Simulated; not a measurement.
HfCp*F3 (C₁₀H₁₅F₃Hf), 29 atoms. Hardware: 4 threads of Arm Neoverse V1 on a shared host.

In the def2 sets Hf takes a core potential; there is no spin–orbit coupling.

Question: How many basis functions does each of these runs have, and roughly what does it cost? PBE-D4/def2-TZVP, charge 0 singlet, energy, from earlier orbitals; PBE-D4/def2-SVP, charge 0 triplet at the geometry of the charge 0 singlet, energy, from earlier orbitals; PBE0-D4/def2-SVP, charge 0 singlet, energy, from earlier orbitals; PBE0-D4/def2-TZVP, charge 0 singlet, energy and forces, from earlier orbitals; PBE0-D4/def2-SVP, charge -1 doublet at the geometry of the charge 0 singlet, energy; r2SCAN-D4/def2-SVP, charge 0 triplet at the geometry of the charge 0 singlet, energy, from earlier orbitals; PBE-D4/def2-SVP, charge 0 singlet, energy, from earlier orbitals; PBE0-D4/def2-SVP, charge 1 doublet at the geometry of the charge 0 singlet, energy; r2SCAN-D4/def2-SVP, charge 0 singlet, relaxation, 24 steps; r2SCAN-D4/def2-TZVP, charge 0 singlet, energy, from earlier orbitals; PBE-D4/def2-SVP, charge -1 doublet at the geometry of the charge 0 singlet, energy, from earlier orbitals; PBE0-D4/def2-SVP, charge 0 triplet at the geometry of the charge 0 singlet, energy.

Answer: Other jobs shared the machine, so times can vary by a factor of up to 3. A dash marks memory too small to be measured apart from the calling script's.

| run | functions | fitting or Cholesky vectors | wall time | peak host memory (GiB) |
| --- | --- | --- | --- | --- |
| PBE-D4/def2-SVP, charge 0 singlet, energy, from earlier orbitals | 289 | 3208 | 10 s | – |
| PBE0-D4/def2-SVP, charge 0 singlet, energy, from earlier orbitals | 289 | 3241 | 17 s | 2 |
| PBE-D4/def2-TZVP, charge 0 singlet, energy, from earlier orbitals | 533 | 3273 | 21 s | 1.8 |
| r2SCAN-D4/def2-TZVP, charge 0 singlet, energy, from earlier orbitals | 533 | 3273 | 33 s | 1.9 |
| PBE-D4/def2-SVP, charge 0 triplet at the geometry of the charge 0 singlet, energy, from earlier orbitals | 289 | 3208 | 53 s | 1.8 |
| PBE-D4/def2-SVP, charge -1 doublet at the geometry of the charge 0 singlet, energy, from earlier orbitals | 289 | 3208 | 59 s | 1.8 |
| PBE0-D4/def2-TZVP, charge 0 singlet, energy and forces, from earlier orbitals | 533 | 3321 | 75 s | 3.6 |
| r2SCAN-D4/def2-SVP, charge 0 triplet at the geometry of the charge 0 singlet, energy, from earlier orbitals | 289 | 3208 | 1.8 min | 2.1 |
| PBE0-D4/def2-SVP, charge 1 doublet at the geometry of the charge 0 singlet, energy | 289 | 3241 | 3.2 min | 2.4 |
| PBE0-D4/def2-SVP, charge -1 doublet at the geometry of the charge 0 singlet, energy | 289 | 3241 | 3.6 min | 2.4 |
| PBE0-D4/def2-SVP, charge 0 triplet at the geometry of the charge 0 singlet, energy | 289 | 3241 | 4.2 min | 2.4 |
| r2SCAN-D4/def2-SVP, charge 0 singlet, relaxation, 24 steps | 289 | 3208 | 4.9 min | – |
